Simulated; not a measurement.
Cn I, configuration [Rn] 5f14 6d9.5 7s2 7d0.5 (fractional occupations, a model configuration). Method: Dirac Kohn-Sham, PBEsol, spin-unpolarised, spherical densities, finite nucleus; open shells are shared between the two j in proportion to 2j + 1; Fermi nuclear charge, rms radius 6.07 fm (estimated from 0.836 A^(1/3) + 0.57 fm); computed with a radial shooting solver on a logarithmic mesh with Libxc functionals.

Unscreened Slater integrals over Kohn-Sham orbitals (hartree). Large and small components are both included. Empty in this configuration: 7p1/2.

integral,value
"F0(7d5/2,7d5/2)",0.056970
"F2(7d5/2,7d5/2)",0.031764
"F4(7d5/2,7d5/2)",0.021275
"F0(7d5/2,7d3/2)",0.057172
"F2(7d5/2,7d3/2)",0.031755
"G2(7d5/2,7d3/2)",0.031752
"G4(7d5/2,7d3/2)",0.021238
"F0(7d5/2,6d5/2)",0.071652
"F2(7d5/2,6d5/2)",0.0023644
"F4(7d5/2,6d5/2)",0.00038605
"G0(7d5/2,6d5/2)",0.00017669
"G2(7d5/2,6d5/2)",0.00020154
"G4(7d5/2,6d5/2)",0.00015701
"F0(7d5/2,7s1/2)",0.071568
"G2(7d5/2,7s1/2)",0.00021550
"F0(7d5/2,7p1/2)",0.071477
"G3(7d5/2,7p1/2)",0.00068320
"F0(7d3/2,7d3/2)",0.057378
"F2(7d3/2,7d3/2)",0.031751
"F0(7d3/2,6d5/2)",0.072512
"F2(7d3/2,6d5/2)",0.0024826
"G2(7d3/2,6d5/2)",0.00017781
"G4(7d3/2,6d5/2)",0.00014126
"F0(7d3/2,7s1/2)",0.072439
"G2(7d3/2,7s1/2)",0.00029660
"F0(7d3/2,7p1/2)",0.072345
"G1(7d3/2,7p1/2)",0.0013874
"F0(6d5/2,6d5/2)",0.51051
"F2(6d5/2,6d5/2)",0.26786
"F4(6d5/2,6d5/2)",0.17815
"F0(6d5/2,7s1/2)",0.42427
"G2(6d5/2,7s1/2)",0.15799
"F0(6d5/2,7p1/2)",0.35896
"G3(6d5/2,7p1/2)",0.082651
"F0(7s1/2,7s1/2)",0.37921
"F0(7s1/2,7p1/2)",0.33277
"G1(7s1/2,7p1/2)",0.21542
"F0(7p1/2,7p1/2)",0.30099

Cost: the calculation behind this took 0.3 s on one thread (processor not recorded).
